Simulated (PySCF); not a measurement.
## How the electrostatic solvation energy scales with the dielectric constant

System: methyl ethyl ether (C$_{3}$H$_{8}$O), singlet, geometry from GFN2-xTB. Level: PBE/6-31G* in PySCF. Sums are taken with unrounded values, so a last digit can differ.

IEF-PCM at a fixed geometry gives E(solvent) - E(gas) = -2.13 kcal/mol in acetonitrile (ε = 35.688). Other solvents: methanol (ε = 32.613), 2-propanol (ε = 19.264), tetrahydrofuran (ε = 7.4257).

**Question.** Estimate the other solvents by scaling with f(ε) = (ε - 1)/(2ε + 1) (Onsager, for a dipole).

**Answer.** f = 0.4793 for acetonitrile; each estimate is -2.13 × f(ε)/0.4793.
| solvent | f(ε) | estimate (kcal/mol) | IEF-PCM run (kcal/mol) |
|---|---|---|---|
| methanol | 0.4774 | -2.12 | -2.12 |
| 2-propanol | 0.4621 | -2.05 | -2.04 |
| tetrahydrofuran | 0.4054 | -1.80 | -1.75 |
The scaling leaves out higher multipoles, the cavity's shape and the solute's polarisation. Cavity and dispersion terms are in neither column.
